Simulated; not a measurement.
## Ligand exchange: C2H3ClSn + CH2BrF → C2H3FSn + CH2BrCl

Species: C2H3ClSn `C#[C][SnH2][Cl]`, singlet; CH2BrF (bromofluoromethane) `FCBr`, singlet; C2H3FSn `C#[C][SnH2][F]`, singlet; CH2BrCl (bromochloromethane) `ClCBr`, singlet. The partners trade Cl for F: Sn–Cl and C–F bonds give way to Sn–F and C–Cl.

Shapes, held fixed at every level: PBE0-D4/def2-TZVP. Programs: an electronic-structure code. Electronic energies: no zero-point or thermal term.

| level | kind | ΔE (kJ/mol) | less CCSD(T)/def2-TZVPP |
| --- | --- | --- | --- |
| PBE-D4/def2-TZVPP | GGA | +23.3 | -1.1 |
| B3LYP-D4/def2-TZVPP | global hybrid | +25.7 | +1.3 |
| r2SCAN0-D4/def2-TZVPP | global hybrid | +30.6 | +6.2 |
| wB97X-V/def2-TZVPP | range-separated hybrid | +25.0 | +0.6 |
| B2PLYP/def2-TZVPP | double hybrid | +23.0 | -1.4 |
| MP2/def2-TZVPP | perturbation theory | +20.0 | -4.4 |
| CCSD/def2-SVP | coupled cluster or CI | +36.4 | +12.0 |
| CCSD(T)/def2-TZVPP | coupled cluster or CI | +24.4 | 0.0 |

The highest level, CCSD(T)/def2-TZVPP, gives ΔE = +24.4 kJ/mol; the levels span +20.0 to +36.4. The column of differences is taken from that level and isn't an error. No measured value is set beside it here. For atoms past krypton def2 sets carry core potentials with scalar relativity. Relativity is left out for Br. Outer-core shells of Br, Sn are correlated in most correlated rows, in sets that cover them unevenly.

Time and hardware: 31 timed runs behind this (inputs of 5 to 7 atoms) needed 0.6 s to 3.2 min of wall time each (median 5.5 s), on 2 to 4 threads of Arm Neoverse V2 (where recorded), plus one NVIDIA H100 GPU for one of the runs. Some hosts and some GPUs were shared, so the times are rough. The program was a development build.
